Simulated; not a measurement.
The numbers below are computed, except where a source is named.
Mean orbital radii <r> (bohr) of neutral bohrium, [Rn] 5f14 6d5 7s2, at several levels of relativity; Dirac values are averaged over j with weights 2j + 1. Spin-unpolarised spherical Kohn-Sham, PBE, point nucleus unless stated (finite: rms radius 5.9733 fm), a radial shooting solver on a logarithmic mesh with Libxc functionals. A level marked "c x" has the speed of light scaled by that factor and shares open shells by 2j + 1; other Dirac levels either fill j = l - 1/2 first or share by 2j + 1.

shell,non-rel.,scalar-rel.,"scalar-rel., finite nucleus","Dirac, 2j+1 shares","change of magnitude, last against first (%)"
4s,0.3005,0.2482,0.2489,0.2480,-17.49
4p,0.2978,0.2758,0.2757,0.2721,-8.60
4d,0.2895,0.2847,0.2847,0.2849,-1.58
4f,0.2686,0.2720,0.2720,0.2726,+1.52
5s,0.5955,0.4952,0.4966,0.4960,-16.71
5p,0.6121,0.5697,0.5696,0.5640,-7.87
5d,0.6540,0.6491,0.6490,0.6507,-0.50
6s,1.301,1.049,1.052,1.052,-19.09
5f,0.7878,0.8305,0.8302,0.8347,+5.95
6p,1.435,1.331,1.331,1.319,-8.11
6d,2.043,2.215,2.213,2.228,+9.05
7s,3.732,2.872,2.884,2.875,-22.94

Time and hardware: 4 timed runs behind this took 0.16 to 0.26 s of wall time each, on one thread (processor not recorded).
